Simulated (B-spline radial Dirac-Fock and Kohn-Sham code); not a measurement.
## Energy-loss ionisation edge N7 (4f7/2) of Pb

System: neutral lead, 1s2 2s2 2p6 3s2 3p6 3d10 4s2 4p6 4d10 4f14 5s2 5p6 5d10 6s2 6p2. The computed values come from a radial B-spline solver: the first Born approximation with generalised oscillator strengths from a Dirac-Hartree-Slater potential (longitudinal and transverse terms; continuum final states only, so no white lines or fine structure). The edge is taken at 136.9 eV (tabulated value).

The run's input, task.json:

```json
{"items": [{
  "Z": 82,
  "q": 0,
  "cfg": [[1, 0, 2], [2, 0, 2], [2, 1, 6], [3, 0, 2], [3, 1, 6], [3, 2, 10], [4, 0, 2], [4, 1, 6], [4, 2, 10], [4, 3, 14], [5, 0, 2], [5, 1, 6], [5, 2, 10], [6, 0, 2], [6, 1, 2]],
  "A": 208,
  "rrms": 5.5012,
  "do": "eels",
  "beams": [[60, 5], [60, 10], [60, 50], [80, 5], [100, 10], [100, 20], [100, 50], [120, 20], [120, 50], [120, 100], [200, 5], [200, 100], [300, 5], [300, 50]],
  "edges": {"N7": 136.9}
}]}
```

Launch: `python xray2_run.py task.json out`

Edge shape dσ/dE in barn per eV:

```
E − edge (eV)  100 kV, 20 mrad  120 kV, 20 mrad  300 kV, 5 mrad
            1             43.8             39.9            21.1
            3             56.0             51.1            26.9
            6             67.3             61.4            31.9
           10             75.1             69.0            34.2
           15             82.3             76.3            34.4
           20             85.8             80.2            33.5
           30             85.5             80.4            32.6
           40             90.6             84.9            35.9
           50              103             96.4            43.4
           65              136              126            61.1
           80              180              166            83.8
          100              238              220             113
          125              289              267             137
          150              312              288             146
          200              290              270             134
          250              238              223             108
          300              185              174            82.2
```

For the first setting the maximum lies 150 eV above the edge, a delayed edge: the centrifugal barrier keeps slow electrons of high angular momentum away from the core. The intensity 300 eV above the edge is 59 % of the maximum.
